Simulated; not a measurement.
Es, configuration [Rn] 5f10 7s2 7p1 (not the ground configuration).

Method: scalar-relativistic Kohn-Sham, PBE, spin-polarised, spherical densities, finite nucleus; open shells are filled with parallel spins first (spin-orbit coupling, left out, can overturn this in heavy ions); Fermi nuclear charge, rms radius 5.85 fm (estimated from 0.836 A^(1/3) + 0.57 fm); computed with a radial shooting solver on a logarithmic mesh with Libxc functionals.

Energy parts (hartree):
| part | energy |
|---|---|
| total | -33794.3668 |
| kinetic | 41066.7609 |
| electron-nucleus | -86744.7937 |
| Hartree | 12423.3929 |
| exchange-correlation | -539.7269 |

Orbitals (lengths in bohr, moments of r in powers of bohr; r(max) is where P^2 peaks; r(90%) holds 90 % of the orbital's charge):
orbital  occ.  eigenvalue (hartree)  r(90%)    r(max)      <r^2>
1s up       1             -5107.973  0.0228  0.007065  0.0002114
1s down     1             -5107.973  0.0228  0.007065  0.0002114
2s up       1             -983.2636  0.0802   0.04297   0.003125
2s down     1             -983.2629  0.0802   0.04297   0.003125
2p up       3             -794.1887  0.0799   0.03757   0.002917
2p down     3             -794.1879  0.0799   0.03757   0.002917
3s up       1             -254.1909   0.195    0.1223    0.02005
3s down     1             -254.1702   0.195    0.1223    0.02005
3p up       3             -202.5741   0.207    0.1269    0.02219
3p down     3             -202.5521   0.207    0.1269    0.02219
3d up       5             -162.6958   0.195    0.1042    0.01861
3d down     5             -162.6783   0.195    0.1042    0.01860
4s up       1             -67.64164   0.406    0.2713    0.09106
4s down     1             -67.62854   0.406    0.2713    0.09107
4p up       3             -50.82732   0.446    0.2936     0.1086
4p down     3             -50.81654   0.446    0.2936     0.1086
4d up       5             -35.63906   0.472    0.2960     0.1175
4d down     5             -35.62693   0.471    0.2961     0.1174
4f up       7             -20.18476   0.476    0.2536     0.1117
4f down     7             -20.16513   0.476    0.2536     0.1116
5s up       1             -15.70764   0.814    0.5534     0.3736
5s down     1             -15.64550   0.813    0.5529     0.3726
5p up       3             -10.34048   0.930    0.6190     0.4814
5p down     3             -10.26117   0.928    0.6183     0.4799
5d up       5              -5.17083    1.10    0.6907     0.6500
5d down     5              -5.07881    1.10    0.6895     0.6486
6s up       1              -2.41146    1.79     1.157      1.777
6s down     1              -2.33157    1.80     1.160      1.800
6p up       3              -1.13669    2.29     1.399      2.825
6p down     3              -1.08096    2.32     1.408      2.892
5f up       7              -0.46894    1.74    0.8415      1.461
5f down     3              -0.38055    1.79    0.8410      1.529
7s up       1              -0.23413    5.14     3.011      13.95
7s down     1              -0.21215    5.15     3.012      13.98
7p up       1              -0.07941    7.74     4.346      30.83
7p down     0              -0.05676    7.86     4.393      31.80

The highest occupied level is 7p up at -2.161 eV. The spin density at the nucleus is -16.31 e/bohr^3 (1s -0.17, 2s -2.60, 3s -19.48, 4s 18.54, 5s -64.77, 6s 55.77, 7s -3.59). Summed over all electrons, <r^2> = 108.4 bohr^2, which gives a Langevin (diamagnetic) susceptibility term of -85.8 x 10^-6 cm^3/mol. The density falls to 0.001 e/bohr^3 at r = 5.40 bohr. Spin moment in Bohr magnetons: 5. The electron density at the nucleus is 1.256e+07 e/bohr^3 (large components only).

Cost: the calculation behind this took 0.27 s (wall time) on one thread (processor not recorded).
